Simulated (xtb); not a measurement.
C2H6AuClS, triplet, at the geometry of the source list (GFN-xTB shapes and energies of metal compounds can be far from the true ones) (the multiplicity is a formal guess). Base run: GFN2-xTB run with xtb 6.7.1.

Geometry (Å):
```xyz
11

Au     1.6186    -1.5807     0.0103
Cl     3.6998    -2.3319     0.3940
C     -0.2167     0.7950    -1.3307
S     -0.5412    -0.7143    -0.3629
C     -0.9580     0.0526     1.2366
H      0.5438     1.3944    -0.8412
H     -1.1460     1.3489    -1.4272
H      0.1302     0.4776    -2.3084
H     -0.1498     0.6998     1.5606
H     -1.0992    -0.7535     1.9488
H     -1.8816     0.6122     1.1201
```
Charge 0, spin multiplicity 3.
All else is at xtb's defaults.
Base energy -18.85691 Eh.

The base run was repeated with changes; each row names its change, and settings that it needs were set with it.

```json
[
 {"change": "base", "ΔE vs base (kcal/mol)": "0.000", "SCF cycles": "17", "dipole (D)": "4.20"},
 {"change": "charge = 1; multiplicity = 4", "ΔE vs base (kcal/mol)": "328.7", "SCF cycles": "18", "dipole (D)": "-"},
 {"change": "charge = 0; multiplicity = 7", "ΔE vs base (kcal/mol)": "365.9", "SCF cycles": "28", "dipole (D)": "3.28"},
 {"change": "charge = 1; multiplicity = 2", "ΔE vs base (kcal/mol)": "195.8", "SCF cycles": "21", "dipole (D)": "-"},
 {"change": "charge = 0; multiplicity = 5", "ΔE vs base (kcal/mol)": "161.6", "SCF cycles": "17", "dipole (D)": "2.91"},
 {"change": "charge = 0; multiplicity = 1", "ΔE vs base (kcal/mol)": "-109.3", "SCF cycles": "12", "dipole (D)": "9.88"},
 {"change": "charge = 2; multiplicity = 3", "ΔE vs base (kcal/mol)": "629.6", "SCF cycles": "16", "dipole (D)": "-"},
 {"change": "charge = -1; multiplicity = 2", "ΔE vs base (kcal/mol)": "-203.5", "SCF cycles": "13", "dipole (D)": "-"}
]
```

All states are at the same geometry, so the differences are vertical. In GFN-xTB differences between charges lack an empirical shift and aren't ionisation energies, and spin states lack spin polarisation.
